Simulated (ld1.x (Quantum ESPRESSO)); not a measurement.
**How hard is this polonium TM potential?**

polonium (Po), norm-conserving Troullier–Martins (Kleinman–Bylander form), made with ld1.x (Quantum ESPRESSO) 7.5 (LDA (PZ), fully relativistic). Core [Xe] 4f14, reference 5d10 6s1.5 6p4.5. Waves: 6s (bound): rc 1.65 bohr; 6p (bound): rc 2.25 bohr; 5d (bound): rc 1.20 bohr. Local part: all-electron potential smoothed inside 1.10 bohr (lloc = -2). Core correction: none.

Open shells are filled in proportion to 2j + 1 (rel_dist='average').

The pseudo-atom Hamiltonian at the reference potential is diagonalised in spherical Bessel functions j_l(qr) that vanish at 20 bohr, with q² up to the cutoff. All-electron valence levels (Ry): 6s -1.2919, 6p1/2 -0.5892, 6p3/2 -0.4016, 5d3/2 -2.6451, 5d5/2 -2.3899.

Question: How do the lowest levels (Ry) of each channel move with the cutoff, and are there ghosts?

Answer:

```json
{"cutoff (Ry)": "8", "s #1": "-1.2469", "s #2": "-0.9082", "s #3": "-0.0412", "p1/2 #1": "-0.5774", "p1/2 #2": "0.0179", "p1/2 #3": "0.1073", "p3/2 #1": "-0.3957", "p3/2 #2": "0.0271", "p3/2 #3": "0.1219", "d3/2 #1": "-0.4256", "d5/2 #1": "-0.4168", "d5/2 #2": "0.0640", "f #1": "0.1119", "f #2": "0.2333", "Σ f·Δε (mRy)": "20820.0"}
{"cutoff (Ry)": "18", "s #1": "-7.6338", "s #2": "-1.2656", "s #3": "-0.0546", "p1/2 #1": "-0.5887", "p1/2 #2": "0.0178", "p1/2 #3": "0.1071", "p3/2 #1": "-0.8962", "p3/2 #2": "-0.3986", "p3/2 #3": "0.0274", "d3/2 #1": "-1.6774", "d5/2 #1": "-1.5929", "d5/2 #2": "0.0571", "f #1": "0.1119", "f #2": "0.2331", "Σ f·Δε (mRy)": "8702.6"}
{"cutoff (Ry)": "35", "s #1": "-10.6450", "s #2": "-1.2894", "s #3": "-0.0551", "p1/2 #1": "-2.5834", "p1/2 #2": "-0.5891", "p1/2 #3": "0.0182", "p3/2 #1": "-4.3576", "p3/2 #2": "-0.4015", "p3/2 #3": "0.0273", "d3/2 #1": "-2.5239", "d5/2 #1": "-2.3084", "d5/2 #2": "0.0540", "f #1": "0.1119", "f #2": "0.2330", "Σ f·Δε (mRy)": "978.4"}
{"cutoff (Ry)": "60", "s #1": "-10.8399", "s #2": "-1.2914", "s #3": "-0.0555", "p1/2 #1": "-3.1751", "p1/2 #2": "-0.5892", "p1/2 #3": "0.0181", "p3/2 #1": "-4.7934", "p3/2 #2": "-0.4016", "p3/2 #3": "0.0273", "d3/2 #1": "-2.6423", "d5/2 #1": "-2.3870", "d5/2 #2": "0.0535", "f #1": "0.1119", "f #2": "0.2329", "Σ f·Δε (mRy)": "29.5"}
{"cutoff (Ry)": "100", "s #1": "-10.8405", "s #2": "-1.2919", "s #3": "-0.0555", "p1/2 #1": "-3.1897", "p1/2 #2": "-0.5892", "p1/2 #3": "0.0181", "p3/2 #1": "-4.8033", "p3/2 #2": "-0.4016", "p3/2 #3": "0.0273", "d3/2 #1": "-2.6445", "d5/2 #1": "-2.3896", "d5/2 #2": "0.0535", "f #1": "0.1119", "f #2": "0.2329", "Σ f·Δε (mRy)": "4.3"}
{"cutoff (Ry)": "160", "s #1": "-10.8413", "s #2": "-1.2919", "s #3": "-0.0555", "p1/2 #1": "-3.1907", "p1/2 #2": "-0.5892", "p1/2 #3": "0.0181", "p3/2 #1": "-4.8041", "p3/2 #2": "-0.4016", "p3/2 #3": "0.0273", "d3/2 #1": "-2.6450", "d5/2 #1": "-2.3900", "d5/2 #2": "0.0535", "f #1": "0.1119", "f #2": "0.2329", "Σ f·Δε (mRy)": "0.3"}
{"cutoff (Ry)": "400", "s #1": "-10.8413", "s #2": "-1.2920", "s #3": "-0.0555", "p1/2 #1": "-3.1907", "p1/2 #2": "-0.5892", "p1/2 #3": "0.0181", "p3/2 #1": "-4.8041", "p3/2 #2": "-0.4016", "p3/2 #3": "0.0273", "d3/2 #1": "-2.6450", "d5/2 #1": "-2.3900", "d5/2 #2": "0.0535", "f #1": "0.1119", "f #2": "0.2329", "Σ f·Δε (mRy)": "0.0"}
```

Result: ghost states, extra bound levels that the all-electron valence spectrum of the same l lacks: s at -147.5 eV, p3/2 at -65.4 eV, p1/2 at -43.4 eV (a true bound ghost makes a file unfit for plane-wave use); 10 mRy is reached at 90 Ry and 1 mRy at 120 Ry.

Cost: the calculation behind this needed 3.7 s on one thread (processor not recorded).
